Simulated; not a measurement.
Isolated molecules relaxed with PBE0-D4/def2-TZVP; ΔE leaves out vibrations. CBS: MP2 limit from def2 TZ/QZ plus the TZ coupled-cluster correction, frozen cores. DFT in def2-TZVPP. B3LYP here is the variant with VWN-RPA as its local correlation; programs differ in this. Each species was taken in one conformer, which may not be the lowest.

`C[SiH2]C=C(F)F` + `B[NH][AlH2]` → `C[SiH2]B[NH][AlH2]` + `C=C(F)F`  (formal exchange of groups at the Si–C bond)

```json
{"level": "PBE0-D4", "ΔE (kcal/mol)": "8.3"}
{"level": "B3LYP-D4", "ΔE (kcal/mol)": "9.4"}
{"level": "r2SCAN", "ΔE (kcal/mol)": "9.9"}
{"level": "CCSD/def2-TZVPP", "ΔE (kcal/mol)": "10.2"}
{"level": "MP2/def2-QZVPP", "ΔE (kcal/mol)": "12.0"}
{"level": "HF/CBS(def2)", "ΔE (kcal/mol)": "12.7"}
{"level": "MP2/CBS(def2)", "ΔE (kcal/mol)": "12.0"}
{"level": "CCSD/CBS(def2)", "ΔE (kcal/mol)": "10.2"}
```

What does CCSD(T)/CBS give? (An estimate is asked.)

The program gave: +10.0 kcal/mol. The listed levels differ from it by -1.7, -0.6, -0.1, 0.2, 2.0, 2.7, 2.0, 0.2 kcal/mol.

Largest T1 diagnostic among the species: 0.012.

From PBE to PBE0 (25 % exact exchange), in def2-TZVPP and without D4, ΔE moves by +0.9 kcal/mol.

CCSD(T)/CBS has its own doubt, a few kJ/mol and more with outer-core shells, so smaller differences from it don't rank the levels.

Wall-clock times of runs on species here (6 to 14 atoms): PBE0-D4/def2-TZVPP single point (4 runs), 1.6 to 6 s each; CCSD(T)/def2-TZVPP single point (4 runs), 15 s to 13 min each. They ran on 2 to 4 threads of various Arm Neoverse processors (where recorded). Some hosts were shared with other jobs. The program was a development build.
